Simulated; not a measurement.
Values are calculated unless marked as measured or tabulated.
Problem. Neutral roentgenium, [Rn] 5f14 6d10 7s1. Level of theory: non-relativistic Kohn-Sham, exchange-only LDA, spin-polarised, spherical densities, point nucleus (a radial shooting solver on a logarithmic mesh with Libxc functionals). Every spin shell is full or empty, so the densities are truly spherical. Functionals are evaluated on that one density, not self-consistently. Rank these orbital-free kinetic functionals by their error against the exact value of the orbitals, and give that value: Thomas-Fermi, von Weizsacker, TF + vW, TF + vW/9, LC94, APBEK, revAPBEK, Pearson, LKT, PG1, Ernzerhof.

Solution. Exact: 40057.0 hartree. From best to worst, with 100 (|E| - |E exact|)/|E exact| (equal figures are ties): LC94 +0.04, APBEK +0.05, revAPBEK +0.17, Ernzerhof -0.45, TF + vW/9 -0.62, Pearson -0.74, Thomas-Fermi -4.14, PG1 +10.93, LKT +14.07, TF + vW +27.53, von Weizsacker -68.32.

Run time: the run behind this took 0.39 s of wall time on one thread (processor not recorded).
